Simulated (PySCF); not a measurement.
BBr2, SMILES [B+](Br)Br, charge +1. Heavy atoms are numbered as in [B+:1]([Br:2])[Br:3].

Geometry optimised at TPSSh-D3(BJ)/def2-TZVP.

Calculation: M06-2X/def2-TZVPD run with PySCF.

Mulliken values depend strongly on the basis, most of all with diffuse functions as here. ESP charges are fitted to the potential on shells at 1.4 to 2.0 van der Waals radii. Atomic charges (e), one atom of each kind:

| atom | meta-Löwdin | IAO | Mulliken | ESP fit |
|---|---|---|---|---|
| B1 | 0.18 | 0.11 | 0.99 | -0.06 |
| Br2 | 0.41 | 0.45 | 0.01 | 0.53 |
